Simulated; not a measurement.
Cf12+, 86 electrons, occupied as [Xe] 4f14 5d9 5f4 6s2 6p3 (not the ground configuration).

Calculated with a radial shooting solver on a logarithmic mesh with Libxc functionals: scalar-relativistic Kohn-Sham, PBEsol, spin-polarised, spherical densities, finite nucleus; open shells are filled with parallel spins first (spin-orbit coupling, left out, can overturn this in heavy ions); Fermi nuclear charge, rms radius 5.84 fm (estimated from 0.836 A^(1/3) + 0.57 fm).

Energy parts (eV):
total: -894198.07
kinetic: 1081054.82
electron-nucleus: -2271864.76
Hartree: 310586.93
exchange-correlation: -13975.06

Orbitals (lengths in bohr, moments of r in powers of bohr; <r^-3> diverges for s and p1/2; r(max) is where P^2 peaks):
orbital,occ.,eigenvalue (eV),r(max),<r^2>,<r^-3>
1s up,1,-135668.6,0.007215,0.0002181,-
1s down,1,-135668.4,0.007215,0.0002181,-
2s up,1,-26185.94,0.04371,0.003229,-
2s down,1,-26185.50,0.04371,0.003229,-
2p up,3,-21291.06,0.03807,0.002992,62420
2p down,3,-21290.59,0.03807,0.002992,62420
3s up,1,-6911.718,0.1243,0.02070,-
3s down,1,-6910.634,0.1243,0.02070,-
3p up,3,-5572.433,0.1286,0.02279,15530
3p down,3,-5571.284,0.1286,0.02279,15530
3d up,5,-4519.099,0.1055,0.01908,1622
3d down,5,-4518.056,0.1055,0.01908,1623
4s up,1,-1987.693,0.2757,0.09413,-
4s down,1,-1986.683,0.2757,0.09413,-
4p up,3,-1550.756,0.2977,0.1118,4231
4p down,3,-1549.811,0.2977,0.1117,4230
4d up,5,-1149.707,0.3001,0.1209,408.3
4d down,5,-1148.645,0.3002,0.1208,408.4
4f up,7,-739.3878,0.2571,0.1152,93.82
4f down,7,-738.0468,0.2572,0.1150,93.87
5s up,1,-621.0761,0.5620,0.3823,-
5s down,1,-617.0336,0.5611,0.3806,-
5p up,3,-479.6067,0.6259,0.4838,1109
5p down,3,-474.8502,0.6248,0.4811,1118
5d up,5,-340.0045,0.6937,0.6261,93.53
5d down,4,-334.6043,0.6919,0.6209,94.59
5f up,4,-205.7868,0.8030,0.9412,15.30
5f down,0,-199.6160,0.7980,0.9330,15.58
6s up,1,-245.5022,1.110,1.454,-
6s down,1,-238.6193,1.107,1.459,-
6p up,3,-200.1475,1.266,1.887,300.7
6p down,0,-193.5267,1.267,1.915,295.5

The highest occupied level is 6p up at -200.15 eV. The density falls to 0.001 e/bohr^3 at r = 2.51 bohr. The spin density at the nucleus is -119.16 e/bohr^3 (1s -14.05, 2s -7.87, 3s -18.88, 4s 27.78, 5s -98.52, 6s -7.62). Spin moment in Bohr magnetons: 8. Summed over all electrons, <r^2> = 25.68 bohr^2, which gives a Langevin (diamagnetic) susceptibility term of -20.3 x 10^-6 cm^3/mol. The electron density at the nucleus is 1.148e+07 e/bohr^3 (large components only).

The calculation behind this took 0.29 s of wall time on one thread (processor not recorded).
